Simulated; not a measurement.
Harmonic frequencies (cm⁻¹) at PBE0-D4/def2-TZVP from the program: 85, 99, 114, 160, 177, 230, 281, 354, 476, 513, 534, 572, 818, 862, 929, 932, 950, 2229, 2245, 2248, 3895.

Each molecule was computed in one conformer, which needn't be the lowest.

(1) Which molecule is it?
A. `F[Si](F)([SeH])[SeH]`
B. `O=C=N[SiH](N=C=O)N=C=O`
C. `C[SiH2]O[SiH3]`
D. `O[Si]([SiH3])(Cl)Br`

## Answers

(1) D.

Wall-clock times of runs on species here: PBE0-D4/def2-TZVP vibrational analysis (4 runs), 1.7 to 6.1 min each. They ran on 2 to 4 threads of AMD EPYC 7R13 or Intel Xeon Platinum 8175M (where recorded), plus one NVIDIA H100 GPU for one of the runs. Some shared hosts and GPUs; development build.
